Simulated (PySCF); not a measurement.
# Spin states and ions at one geometry of [Bi(NCS)2]+

PySCF 2.14.0, RKS r2SCAN, Bi def2-SVP with ECP60, N def2-SVP, C def2-SVP, S def2-SVP; non-relativistic Hamiltonian with scalar-relativistic core potentials where named; density fitting; no spin-orbit coupling; singlets restricted, open shells unrestricted. The geometry is relaxed for charge +1, singlet, vacuum:

```xyz
7

Bi    0.0000    0.0000    0.0000
N     0.0000    0.0000    2.2236
C     0.0000    0.0000    3.4393
S     0.0000    0.0000    5.0069
N     0.0000    0.0000   -2.2236
C     0.0000    0.0000   -3.4393
S     0.0000    0.0000   -5.0069
```

Energies count from the relaxed state; an electron taken off or put on is at rest in vacuum. Charges and spins are Mulliken's.

```tsv
state	energy (eV)	spin squared	charge on Bi1 (e)	spin on Bi1 (e)	dipole about the centre of mass (D)
charge +1, singlet, vacuum	0.00	0.00	1.18	0.00	0.00
charge +1, triplet, vacuum	0.96	2.01	1.01	0.88	0.00
charge +2, doublet, vacuum	12.89	1.11	1.39	-0.66	0.00
```

Task: What does the state charge 0, doublet, vacuum give?

Result: energy (eV) -7.61, spin squared 0.78, charge on Bi1 (e) 0.79, spin on Bi1 (e) 1.00, dipole about the centre of mass (D) 0.00.

With an electron taken off (doublet) the charges change, summed by element, by Bi +0.21 e, N +0.12 e, C +0.08 e, S +0.59 e. The vertical ionisation energy is 12.89 eV, against −ε(HOMO) = 10.95 eV of the relaxed state. The level lies 1.9 eV too high, as is usual for semilocal functionals and global hybrids, which keep a self-interaction error.

With an electron put on (doublet) the charges change, summed by element, by Bi -0.39 e, N -0.00 e, C -0.10 e, S -0.51 e. The vertical electron affinity is 7.61 eV, against −ε(LUMO) = 9.64 eV of the relaxed state.

Open shells may have lower solutions than those found. Hard to converge, so the more doubtful: charge +1, triplet, vacuum; charge +2, doublet, vacuum. Spin squared well over S(S+1) tells of spin contamination.

No frequency check is given that shows the relaxed geometry to be a minimum.

Time and hardware: 5 timed runs behind this (inputs of 7 atoms) needed 10 s to 2.2 min of wall time each (median 53 s), on 2 threads of Arm Neoverse V2. The hosts were shared, so the times are rough.
